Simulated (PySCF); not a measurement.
HBF, charge +1, singlet, at a GFN2-xTB geometry (a state made from the parent by changing its charge); PBE0/def2-SVP (PySCF).

Starting point, a job that works:

Input for PySCF:
```python
from pyscf import gto, scf, dft

mol = gto.M(
    atom='''
B    -0.00000000   -0.00000000   -0.64034455
F     0.00000000    0.00000000    0.55728834
H    -0.00000000   -0.00000000   -1.81387235
''',
    basis='def2-svp',
    charge=1,
    verbose=3,
)

mf = dft.RKS(mol)
mf.xc = 'pbe0'
mf.kernel()
```

It converges to -124.72353 Eh.

Edit:
```diff
 mf = dft.RKS(mol)
-mf.xc = 'pbe0'
+mf.xc = '25*HF + 0.75*PBE, PBE'
 mf.kernel()
```

Task: What does the program do after this edit?

Result: Exact exchange was typed in per cent. The run ends without an error, but with the wrong result: -552.50612 Eh against -124.72353 Eh for the correct input (-427.78 Eh). Signs: functional in use 25*HF + 0.75*PBE, PBE in place of pbe0.

Edit:
```diff
 mf = dft.RKS(mol)
-mf.xc = 'pbe0'
+mf.xc = '0.25*HF + PBE, PBE'
 mf.kernel()
```

Task: Predict the outcome of the edited job.

Result: The exchange weights add up to more than one. The run ends without an error, but with the wrong result: -128.24033 Eh against -124.72353 Eh for the correct input (-3.52 Eh). Signs: functional in use 0.25*HF + PBE, PBE in place of pbe0.
